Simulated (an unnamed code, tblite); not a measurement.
Forces on NiI2(THF)2 (C8H16I2NiO2) at its r2SCAN-D4/def2-SVP geometry. Charge 0, multiplicity 3.

In the def2 sets I takes a core potential; there is no spin–orbit coupling. The xTB rows come from tblite. Single mean-field runs in def2-TZVP are fitted with def2-universal-jkfit.

GFN2-xTB (tblite), largest force 1.20 eV/Å:

```xyz
29
positions Å, forces eV/Å
Ni   -0.196   -0.581    1.419   -0.154   -0.453    1.104
I    -2.533   -1.515    1.697    0.459    0.135    0.055
I     1.904   -0.334    2.812   -0.445   -0.090   -0.167
O    -0.509    1.212    0.577   -0.315    0.805   -0.331
C    -0.822    2.259    1.541    0.074   -0.444   -0.394
C    -1.767    3.194    0.804   -0.165    0.490    0.094
C    -2.509    2.230   -0.125   -0.471    0.092   -0.114
C    -1.391    1.309   -0.576    0.461   -0.010    0.465
H     0.128    2.710    1.863   -0.204   -0.034   -0.105
H    -1.310    1.784    2.411    0.036    0.187   -0.100
H    -2.433    3.735    1.493    0.196   -0.233   -0.248
H    -1.201    3.940    0.220   -0.169   -0.289    0.164
H    -3.259    1.651    0.439    0.221    0.230   -0.152
H    -3.011    2.729   -0.968    0.212   -0.159    0.322
H    -1.714    0.291   -0.834    0.012    0.295   -0.053
H    -0.805    1.739   -1.408   -0.141   -0.087    0.173
O     0.479   -1.310   -0.323    0.463   -0.384   -0.706
C     0.646   -2.758   -0.320   -0.018    0.592    0.031
C     1.820   -3.013   -1.251    0.182   -0.424   -0.248
C     2.673   -1.759   -1.039    0.495   -0.039   -0.025
C     1.617   -0.672   -0.966   -0.560   -0.265    0.213
H    -0.308   -3.203   -0.635    0.218    0.076   -0.001
H     0.868   -3.072    0.715    0.005   -0.058   -0.206
H     2.347   -3.946   -1.005   -0.152    0.361   -0.049
H     1.480   -3.078   -2.299    0.097    0.072    0.349
H     3.211   -1.817   -0.078   -0.157   -0.033   -0.315
H     3.405   -1.584   -1.842   -0.298   -0.087    0.280
H     1.899    0.198   -0.355    0.030   -0.172   -0.245
H     1.291   -0.338   -1.967    0.087   -0.072    0.210
```

PBE-D4/def2-TZVP (unnamed code), largest force 0.44 eV/Å:

```
Ni -0.055 -0.167 0.407
I 0.049 0.041 -0.012
I -0.042 -0.018 -0.051
O 0.335 -0.038 -0.077
C -0.082 0.149 0.238
C -0.029 0.218 0.050
C -0.216 -0.015 -0.096
C -0.177 -0.030 -0.189
H -0.048 -0.043 -0.036
H 0.039 0.055 -0.064
H 0.041 -0.049 -0.044
H -0.040 -0.043 0.041
H 0.043 0.034 -0.046
H 0.048 -0.022 0.056
H 0.005 0.089 0.026
H -0.020 -0.017 0.039
O -0.307 0.109 -0.101
C 0.036 -0.285 0.085
C 0.036 -0.185 -0.120
C 0.234 0.051 0.002
C 0.211 0.138 -0.069
H 0.049 0.051 0.016
H -0.019 0.011 -0.090
H -0.034 0.070 -0.003
H 0.024 -0.004 0.064
H -0.027 0.013 -0.066
H -0.063 -0.018 0.043
H -0.001 -0.081 -0.046
H 0.009 -0.017 0.042
```

PBE0-D4/def2-TZVP (unnamed code), largest force 0.35 eV/Å:

```
Ni -0.020 -0.063 0.152
I -0.032 -0.005 -0.031
I 0.037 0.021 -0.013
O -0.135 0.285 -0.066
C 0.021 -0.044 0.048
C -0.027 0.142 0.032
C -0.151 -0.019 -0.041
C 0.050 -0.056 0.011
H -0.290 -0.144 -0.123
H 0.134 0.171 -0.274
H 0.196 -0.180 -0.195
H -0.159 -0.225 0.171
H 0.225 0.168 -0.167
H 0.176 -0.140 0.243
H 0.068 0.333 0.093
H -0.168 -0.122 0.264
O 0.175 -0.178 -0.207
C -0.036 -0.005 0.064
C 0.031 -0.117 -0.080
C 0.158 0.022 0.028
C -0.060 0.041 0.032
H 0.295 0.158 0.083
H -0.050 0.084 -0.336
H -0.159 0.286 -0.050
H 0.091 0.023 0.308
H -0.162 0.022 -0.283
H -0.242 -0.049 0.222
H -0.056 -0.294 -0.185
H 0.089 -0.113 0.302
```

Wall time of the runs with 29 atoms in the input: PBE-D4/def2-TZVP single point in the unnamed code, 26 s on one NVIDIA H100 GPU, with 2 threads; PBE0-D4/def2-TZVP single point in the unnamed code, 28 s on one NVIDIA H100 GPU, with 2 threads. They ran on 2 threads of AMD EPYC 7R13, plus one NVIDIA H100 GPU. The hosts and some GPUs were shared with other jobs. The unnamed code was a development build.
